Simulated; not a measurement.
Species: Md XV. Configuration: [Hg] 5f6 6p1 (the NIST ground configuration). Method: scalar-relativistic Kohn-Sham, SCAN, spin-polarised, spherical densities, finite nucleus; open shells are filled with parallel spins first (spin-orbit coupling, left out, can overturn this in heavy ions); meta-GGA in the generalised Kohn-Sham scheme; Fermi nuclear charge, rms radius 5.89 fm (estimated from 0.836 A^(1/3) + 0.57 fm); computed with a radial shooting solver on a logarithmic mesh with Libxc functionals.

Radial electron density D(r) = 4 pi r^2 rho(r):

r (bohr)  D(r) (e/bohr)  spin D(r)
0.002365          89.18  -0.000472
0.002731          100.4  -0.000401
0.003129          111.2  -0.000258
0.003613          122.2  0.0000133
0.004173          132.3   0.000467
0.004781          140.4    0.00113
0.005521          146.8    0.00219
0.006377          150.5    0.00375
0.007364          150.9    0.00596
0.008437          148.5    0.00881
0.009744          143.6     0.0128
0.01125           137.5     0.0180
0.01289           132.6     0.0239
0.01489           130.5     0.0311
0.0172            133.7     0.0386
0.01986           143.6     0.0453
0.02275           158.5     0.0494
0.02628           177.4     0.0495
0.03035           194.4     0.0435
0.03477           203.7     0.0321
0.04015           202.4     0.0172
0.04637           190.4    0.00747
0.05355           173.9     0.0174
0.06135           163.2     0.0614
0.07085           164.6      0.163
0.08183           179.0      0.339
0.09375           195.0      0.584
0.1083            199.7      0.941
0.125             183.7       1.40
0.1444            154.7       1.97
0.1654            133.1       2.51
0.1911            130.0       2.89
0.2207            142.5       2.79
0.2528            150.2       2.10
0.292             137.4      0.945
0.3372            105.9     0.0444
0.3894            74.14      0.259
0.4461            57.26       1.75
0.5152            52.67       4.37
0.595             51.65       7.06
0.6817            46.45       8.72
0.7873            36.11       9.07
0.9093            24.85       8.15
1.05              15.64       6.41
1.203             9.261       4.47
1.389             4.618       2.54
1.605             1.865       1.13
1.838            0.6176      0.407
2.123            0.1399     0.0999
2.452           0.02177     0.0167
2.832          0.002203    0.00181
3.244         0.0001612   0.000140

D(r) has 4 maxima, at r = 0.00702, 0.0368, 0.105, 0.253 bohr, and minima at 0.0148, 0.0649, 0.181 bohr, inside which lie 1.81, 10.68, 30.14 electrons.

Cost: the calculation behind this took 0.3 s of wall time on one thread (processor not recorded).
